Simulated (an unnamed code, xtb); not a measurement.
Stretching the B1–H3 bond in ammonia borane (SMILES [BH3-][NH3+]) (multiplicity 1 held, fragments rigid). Energies count from the point at 1.208 Å.
Geometry at that point (charge 0, multiplicity 1):
```xyz
8

B     -0.92029     0.13156    -0.01951
N      0.72087    -0.10305     0.01529
H     -1.32465    -0.62193    -0.87301
H     -1.06229     1.29862    -0.29796
H     -1.29884    -0.14978     1.09281
H      0.94520    -1.06718     0.24391
H      1.15844     0.49380     0.71130
H      1.13746     0.11004    -0.88647
```

```csv
level,energy at R = 3.866 Å (kJ/mol),cost
GFN2-xTB,458.9,-
R-HF/cc-pVDZ,620.6,-
U-HF/cc-pVDZ,356.8,-
R-MP2/cc-pVDZ,579.6,-
U-MP2/cc-pVDZ,426.7,-
R-SCS-MP2/cc-pVDZ,564.6,-
U-SCS-MP2/cc-pVDZ,435.9,-
R-CCSD/cc-pVDZ,470.8,-
U-CCSD/cc-pVDZ,436.1,-
R-CCSD(T)/cc-pVDZ,363.0,-
U-CCSD(T)/cc-pVDZ,437.4,-
R-CCSDT/cc-pVDZ,435.6,-
R-CCSDT(Q)/cc-pVDZ,430.8,-
"CASSCF(2,2)/cc-pVDZ",390.4,-
"SC-NEVPT2 on CASSCF(2,2)/cc-pVDZ",420.2,×1
"FIC-NEVPT4(SD) on CASSCF(2,2)/cc-pVDZ",431.1,×1
"FIC-MRCISD on CASSCF(2,2)/cc-pVDZ",427.3,-
"FIC-MRCISD+Q on CASSCF(2,2)/cc-pVDZ",433.0,×3
```

The rows run from 356.8 (U-HF/cc-pVDZ) to 620.6 kJ/mol (R-HF/cc-pVDZ). In cc-pVDZ the value moves R-HF 620.6, R-MP2 579.6, R-CCSD 470.8, R-CCSD(T) 363.0, a shift of -257.6 from R-HF to R-CCSD(T). With the bond this far stretched, R-CCSD ends too high and R-CCSD(T) falls far too low (R-CCSDT(Q) gives 430.8 and FIC-MRCISD+Q 433.0 kJ/mol): this is a failure of these two methods on a closed-shell reference, not the bond's true energy.

R- and RO- levels are restricted; in cc, def2 and unpolarised 6-31G sets they are followed outwards from rest. U- levels take the lowest unrestricted solution at each point, which mixes spins at long bonds. Active spaces are followed from a long bond inwards. Curves can end on different states.

Correlated levels freeze the cores.

Doubts at one or more of the structures used: a restricted determinant that unrestricted orbitals would lower (R-HF/cc-pVDZ, R-MP2/cc-pVDZ, R-SCS-MP2/cc-pVDZ, R-CCSD/cc-pVDZ, R-CCSD(T)/cc-pVDZ, R-CCSDT/cc-pVDZ, R-CCSDT(Q)/cc-pVDZ); a spin-contaminated determinant (U-HF/cc-pVDZ, U-MP2/cc-pVDZ, U-SCS-MP2/cc-pVDZ, U-CCSD/cc-pVDZ, U-CCSD(T)/cc-pVDZ); other coupled-cluster roots lie near (R-CCSD/cc-pVDZ, R-CCSD(T)/cc-pVDZ, R-CCSDT/cc-pVDZ, R-CCSDT(Q)/cc-pVDZ); T1 above 0.05 (R-CCSD/cc-pVDZ, R-CCSD(T)/cc-pVDZ, R-CCSDT/cc-pVDZ, R-CCSDT(Q)/cc-pVDZ).

Codes used: unnamed code (Gaussian orbitals); xtb for the GFN methods. Each number belongs to the level named beside it. The GFN methods have no spin term and hold the electronic entropy of 300 K.

Costs are rough ratios of core time to SC-NEVPT2 on CASSCF(2,2)/cc-pVDZ (about 0.9 s over the structures, on one shared machine); a dash marks a level with no comparable run of its own.

The unnamed code is a first-principles code.
